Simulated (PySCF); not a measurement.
C4H12GeSi.
SMILES: `[CH2](C=C)[GeH2][CH2][SiH3]`

Torsions of this conformer, `[CH2:1]=[CH:2][CH2:3][GeH2:4][CH2:5][SiH3:6]`: C1–C2–C3–Ge4 104°, C2–C3–Ge4–C5 49°, C3–Ge4–C5–Si6 60°.

The closed-shell ground state was solved at several levels (PySCF, density fitting, gas phase). Geometry: GFN2-xTB, one conformer, isolated molecule. Relativistic effects, spin–orbit coupling among them, are left out although an element past zinc is present.

| level | basis functions | total energy (Eh) | HOMO (eV) | LUMO (eV) | gap (eV) | dipole (D) |
| --- | --- | --- | --- | --- | --- | --- |
| PBE0/pcSseg-1 | 193 | -2525.2787 | -7.08 | 0.20 | 7.28 | 0.26 |
| PBE0/def2-SVPD | 238 | -2525.0724 | -7.08 | 0.05 | 7.13 | 0.22 |

Problem. Estimate the row for B3LYP/def2-SVPD, a basis of 238 functions; the other rows only guide the guess.

Solution. Total energy -2525.7289 Eh, HOMO -6.87 eV, LUMO -0.18 eV, gap 6.69 eV, dipole 0.22 D.

Problem. Over all these levels, which gives the widest orbital gap and which the narrowest?

Solution. PBE0/pcSseg-1 (global hybrid, 25 % exact exchange) has the widest, 7.28 eV, and B3LYP/def2-SVPD (global hybrid, 20 % exact exchange) the narrowest, 6.69 eV. Functional and basis both differ between the two, so the spread mixes both effects.

Problem. How far do the dipole and the HOMO energy spread over the levels?

Solution. The dipole runs from 0.22 to 0.26 D (mean 0.23 D) and the HOMO from -7.08 to -6.87 eV.

Wall time of the runs with 18 atoms in the input: PBE0/pcSseg-1 NMR shielding, 39 s on one thread of Arm Neoverse V1; TDDFT PBE0/def2-SVPD, 54 s on one thread of Arm Neoverse V1; TDDFT B3LYP/def2-SVPD, 2.9 min on one thread of Intel Xeon at 2.5 GHz. Each time covers all that its run computed. The hosts were shared, so the times are rough.
